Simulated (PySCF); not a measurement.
Trends in electronic spectra. Theory: TDDFT CAM-B3LYP/def2-SVPD, vertical, gas phase, core orbitals frozen in the response in PySCF. Geometries: PBE0-D3(BJ)/def2-SVP; one conformer of each isolated species. Triplets are in the Tamm–Dancoff approximation. Atoms past krypton carry core potentials; spin–orbit coupling is left out.

Problem. Rank by computed lowest singlet excitation energy, highest first.
A. `[H][In]([H])([H])<-[As](C)(C)C`
B. `COB(OC)OC`
C. `CC(C)C1=CC(=O)CC1`
D. `[PH3]->[Pt]<-[PH3]`
E. `O([C](=O)[GeH3])C`
F. `CC(C)(C)c1ccco1`
G. `FC(F)(F)c1ccsc1`

Solution. B (7.64 eV), A (6.38 eV), F (6.11 eV), G (5.86 eV), E (5.27 eV), C (4.09 eV), D (3.68 eV).

```
                        SMILES  S1 (eV)  α (au)  T1 (eV)  LUMO (eV)  HOMO (eV)             S1 mainly
                     COB(OC)OC     7.64    63.3     7.51       0.94      -9.66        H-1/H→L (≥89%)
[H][In]([H])([H])<-[As](C)(C)C     6.38   116.4     5.96       0.67      -8.61      H-1/H→L+1 (≥80%)
               CC(C)(C)c1ccco1     6.11    95.6     3.99       1.30      -7.62           H→L+1 (97%)
               FC(F)(F)c1ccsc1     5.86    75.4     3.84       0.02      -8.84             H→L (75%)
               CO[C](=O)[GeH3]     5.27    64.6        –       0.62      -9.23             H→L (88%)
             CC(C)C1=CC(=O)CC1     4.09    97.1     3.64      -0.06      -8.44             H→L (91%)
            [PH3]->[Pt]<-[PH3]     3.68    98.8     3.39       0.46      -6.95  H-2/H-1→L/L+1 (≥91%)
```

H and L stand for HOMO and LUMO; a dash means that no computed state gives the value. A slash joins orbitals within 0.01 eV of each other, whose weights are summed (≥ marks a lower bound).

- `COB(OC)OC`: Löwdin shares by element: HOMO (one of a set within 0.03 eV) oxygen 64% or more, carbon 16% or more (atoms not listed hold the other 21%); LUMO boron 48%, carbon 20% (atoms not listed hold the other 31%).
- `[H][In]([H])([H])<-[As](C)(C)C`: Löwdin shares by element: HOMO (one of a set within 0.03 eV) hydrogen 52% or more, indium 41%; LUMO indium 32%, carbon 25% (atoms not listed hold the other 43%).
- `CC(C)(C)c1ccco1`: Löwdin shares by element: HOMO carbon 80% or more (atoms not listed hold the other 20%); LUMO carbon 38% or more (atoms not listed hold the other 62%).
- `FC(F)(F)c1ccsc1`: Löwdin shares by element: HOMO carbon 86% or more; LUMO carbon 56% or more, sulfur 23% (atoms not listed hold the other 20%).
- `CO[C](=O)[GeH3]`: Löwdin shares by element: HOMO oxygen 61%, carbon 15% or more, germanium 14%; LUMO oxygen 36%, carbon 30% or more, germanium 21%.
- `CC(C)C1=CC(=O)CC1`: Löwdin shares by element: HOMO oxygen 60%, carbon 33% or more; LUMO carbon 59% or more, oxygen 18% (atoms not listed hold the other 23%).
- `[PH3]->[Pt]<-[PH3]`: for S1 the Löwdin share of platinum is 98% in HOMO-2 and 40% in LUMO.

Cost: 7 timed runs behind this (TDDFT CAM-B3LYP/def2-SVPD; inputs of 9 to 21 atoms) took 13 s to 6.5 min of wall time each (median 2.6 min), on one thread of Arm Neoverse V1 (where recorded). Some hosts were shared with other jobs.
